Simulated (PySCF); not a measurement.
oxirane (C₂H₄O), singlet, at a GFN2-xTB geometry; PBE0/cc-pVDZ, IEF-PCM(water) run with PySCF.

A correct input:

PySCF was given this input:
```python
from pyscf import gto, scf, dft, solvent

mol = gto.Mole()
mol.atom = '''
    C    -0.001444    0.730008   -0.359953
    O    -0.007483    0.001892    0.829653
    C     0.007907   -0.731642   -0.356536
    H     0.913599    1.268506   -0.579276
    H    -0.919226    1.256743   -0.595780
    H    -0.903054   -1.271172   -0.589870
    H     0.929771   -1.259409   -0.573365
'''
mol.basis = 'cc-pvdz'
mol.charge = 0
mol.spin = 0
mol.verbose = 4
mol.build()

mf = dft.RKS(mol)
mf.xc = 'pbe0'
mf = mf.PCM()
mf.with_solvent.method = 'IEF-PCM'
mf.with_solvent.eps = 78.3553
mf.kernel()
```

It converges to -153.62308 Eh.

Edit:
```diff
 mf.with_solvent.method = 'IEF-PCM'
-mf.with_solvent.eps = 78.3553
+mf.with_solvent.eps = 1.78
 mf.kernel()
```

What happens when this is run?

The optical dielectric constant of water was typed for the static one. The run ends without an error, but with the wrong result: -153.62011 Eh against -153.62308 Eh for the correct input (1.86 kcal/mol).

Edit:
```diff
 mf.xc = 'pbe0'
-mf = mf.PCM()
-mf.with_solvent.method = 'IEF-PCM'
-mf.with_solvent.eps = 78.3553
+mf.PCM()
 mf.kernel()
```

What does the program do after this edit?

mf.PCM() returns a new object, which wasn't kept. The run ends without an error, but with the wrong result: -153.61862 Eh against -153.62308 Eh for the correct input (2.79 kcal/mol).

Edit:
```diff
 mf.with_solvent.method = 'IEF-PCM'
-mf.with_solvent.eps = 78.3553
+mf.with_solvent.eps = 'water'
 mf.kernel()
```

Predict the outcome of the edited job.

Eps was given the solvent's name. The program stops before any SCF cycle: `TypeError: unsupported operand type(s) for -: 'str' and 'float'`.
